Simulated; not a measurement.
Mulliken charges of CH$_{3}$ClF$_{2}$Si, SMILES `FC(F)([SiH3])Cl` from PBE/def2-TZVPP (PBE0-D4/def2-TZVP geometry).

```csv
atom,x (Å),y (Å),z (Å),charge (e)
F1,1.476,-0.493,1.130,-0.123
C2,0.934,-0.093,-0.037,0.265
F3,1.365,-0.954,-0.979,-0.123
Si4,-0.989,-0.021,0.049,0.160
Cl5,1.586,1.521,-0.424,-0.102
H6,-1.341,0.945,1.112,-0.022
H7,-1.467,0.422,-1.279,-0.022
H8,-1.473,-1.384,0.373,-0.033
```

Task: By hand: the dipole of these point charges (1 e Å = 4.8032 D).

Result: Σ q r = (-0.312, 0.010, 0.014) e Å, of length 0.312 e Å = 1.50 D.

Task: How does the dipole of the full density compare? (An estimate is asked.)

Result: the program gave: (-0.360, 0.007, 0.017) e Å, 1.73 D; the point charges give 0.87 times that, at 1° from its direction.

Point charges leave out the atoms' own dipoles, such as those of lone pairs, and Mulliken's split depends on the basis, so the close match here is no proof of good charges.

Wall times of runs on this molecule (8 atoms): PBE0-D4/def2-TZVPP single point, 2.5 s; PBE0-D4/def2-TZVP relaxation, 20 s. They ran on 4 threads of Arm Neoverse V1. The hosts were shared with other jobs. The program was a development build.
